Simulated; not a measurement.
Reaction (cleavage of the Si–Si bond): `O[SiH]([SiH3])CCl` + `C[SiH2][AlH][OH]` → `C[SiH2][AlH][O][SiH3]` + `O[SiH2]CCl`

Calculated with an electronic-structure code (gas phase, PBE0-D4/def2-TZVP geometries, no zero-point term in ΔE). CBS: MP2 limit from def2 TZ/QZ plus the TZ coupled-cluster correction, frozen cores. Functionals use def2-TZVPP. B3LYP here is the variant with VWN-RPA as its local correlation; programs differ in this. Each species was taken in one conformer, which may not be the lowest.

```json
{"level": "PBE0-D4", "ΔE (kJ/mol)": "-95.3"}
{"level": "B3LYP", "ΔE (kJ/mol)": "-112.7"}
{"level": "HF/def2-TZVPP", "ΔE (kJ/mol)": "-143.1"}
{"level": "SCS-MP2/def2-TZVPP", "ΔE (kJ/mol)": "-125.4"}
```

Q: What does CCSD(T)/CBS give? (Estimate.)

A: The calculation gave: -112.5 kJ/mol. The listed levels differ from it by 17.2, -0.2, -30.6, -12.9 kJ/mol.

Largest T1 diagnostic among the species: 0.012.

From PBE to PBE0 (25 % exact exchange), in def2-TZVPP and without D4, ΔE moves by −10.3 kJ/mol. In def2-TZVPP, CCSD(T) changes the Hartree–Fock value by +29.9 kJ/mol (the triples alone add +4.1 kJ/mol) and MP2 changes it by +23.1 kJ/mol.

CCSD(T)/CBS has its own doubt, a few kJ/mol and more with outer-core shells, so smaller differences from it don't rank the levels.

Wall-clock times of runs on species here (9 to 14 atoms): PBE0-D4/def2-TZVPP single point (4 runs), 3.2 to 4.5 s each; CCSD(T)/def2-TZVPP single point (4 runs), 1.7 to 7.1 min each. They ran on 2 to 4 threads of Arm Neoverse V1 or Intel Xeon Platinum 8488C. The hosts were shared, and the program was a development build.
